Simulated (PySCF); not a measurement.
Dipole moment of molecules with a metal or metalloid centre, at PBE and at B3LYP.

Values in D, from PySCF. Where two bases are given, the first is that of PBE. B3LYP is a level with its own limits.

| system | basis | PBE | B3LYP | PBE − B3LYP |
|---|---|---|---|---|
| Zn(H)(Cl) singlet | def2-TZVP | 1.71 | 1.79 | -0.08 |
| Si(H)2(Me)(iPr) singlet | def2-SVP | 0.68 | 0.63 | 0.05 |
| Bi(Br)2(Me) singlet | def2-TZVP | 3.72 | 3.94 | -0.22 |
| Sn(OH)3(SiMe3) singlet | def2-SVP | 2.99 | 3.20 | -0.21 |
| B(OMe)2(OEt) singlet | def2-SVP | 2.71 | 2.86 | -0.16 |
| Si(H)(Cl)(OH)2 singlet | def2-TZVP | 1.45 | 1.44 | 0.00 |
| Ge(GeH3)(Me)3 singlet | def2-SVP | 1.42 | 1.42 | 0.01 |
| Ga(OMe)2(SeH) singlet | def2-TZVP | 0.56 | 0.62 | -0.06 |
| Si(Cl)2(Me)(Vi) singlet | def2-TZVP | 2.54 | 2.63 | -0.08 |
| C[SiH2]C#C[SiH2]C singlet | def2-TZVP | 0.00 | 0.00 | 0.00 |
| Cd(OH)(NH2) singlet | def2-TZVP | 1.20 | 1.24 | -0.04 |
| Ge(Me)(Vi)(OMe)2 singlet | def2-SVP | 1.76 | 1.92 | -0.15 |
| Si(OH)2(OMe)(SiH3) singlet | def2-TZVP | 1.08 | 1.08 | -0.01 |
| Si(Cl)(Br)(Me)2 singlet | def2-TZVP | 2.42 | 2.46 | -0.05 |
| Sn(Cl)(SeH)3 singlet | def2-TZVP | 2.60 | 2.67 | -0.07 |
| Be(F)(Me) singlet | def2-TZVP | 1.31 | 1.33 | -0.02 |
| B(H)(Et)(Vi) singlet | def2-TZVP | 0.85 | 0.83 | 0.02 |
| B(H)(Me)(OSiH3) singlet | def2-TZVP | 0.38 | 0.42 | -0.04 |
| [CH3][Al]([CH3])/[CH]=C/[SiH](F)F singlet | def2-SVP | 2.88 | 3.03 | -0.15 |
| CSC[SiH2]B(O)O singlet | def2-TZVP | 2.22 | 2.21 | 0.00 |
| B[SiH2][SiH2]B(O)O singlet | def2-TZVP | 1.80 | 1.56 | 0.24 |
| Bc1ccc([SiH3])s1 singlet | def2-TZVP | 1.96 | 1.85 | 0.11 |
| COC[SiH2]c1ccco1 singlet | def2-SVP | 1.54 | 1.63 | -0.09 |
| O[SiH2][SiH2]c1cccs1 singlet | def2-TZVP | 1.11 | 1.17 | -0.06 |

**Question.** What do these rows say about the size and sign of the difference from B3LYP?

**Answer.** The mean difference from B3LYP is -0.04 D (median -0.04) and the mean absolute one 0.08 D (median 0.06); PBE lies above in 8 and below in 16 of 24 cases. It is closest for C[SiH2]C#C[SiH2]C singlet (0.00), CSC[SiH2]B(O)O singlet (0.00), Si(H)(Cl)(OH)2 singlet (0.00) and furthest off for B[SiH2][SiH2]B(O)O singlet (0.24), Bi(Br)2(Me) singlet (-0.22), Sn(OH)3(SiMe3) singlet (-0.21).
